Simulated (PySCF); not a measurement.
These 2 structures share the formula C4H14BN. Theory: PBE0-D3(BJ)/def2-SVP geometry optimisation, gas phase in PySCF. One conformer each; no zero-point energy, no entropy. No frequencies were run at this level. Point groups hold within 0.08 Å.

**Question.** Rank from lowest to highest electronic energy at this level (kJ/mol).
A. `[CH3:1][CH2:2][B@@H-:3]([CH3:4])[NH2+:5][CH3:6]` with C1–C2–B3–C4 -179°, C2–B3–N5–C6 172°
B. B(NH2Me)Me3 (`CN->B(C)(C)C`)

**Answer.** B (0.0), A (35.4).

| SMILES | E (Eh) | E rel (kJ/mol) | dipole (D) | point group | A, B, C (MHz) |
| --- | --- | --- | --- | --- | --- |
| CN->B(C)(C)C | -240.02807 | 0.0 | 4.75 | Cs | 3732, 2341, 2339 |
| CC[B@@H-](C)[NH2+]C | -240.01458 | 35.4 | 4.71 | C1 | 4165, 2216, 1582 |

Cost: of two timed runs behind this (PBE0-D3(BJ)/def2-SVP geometry optimisation), the shorter took 88 s of wall time and the longer 1.7 min, on one thread of Arm Neoverse V1 or Intel Xeon Platinum 8259CL. Shared hosts.
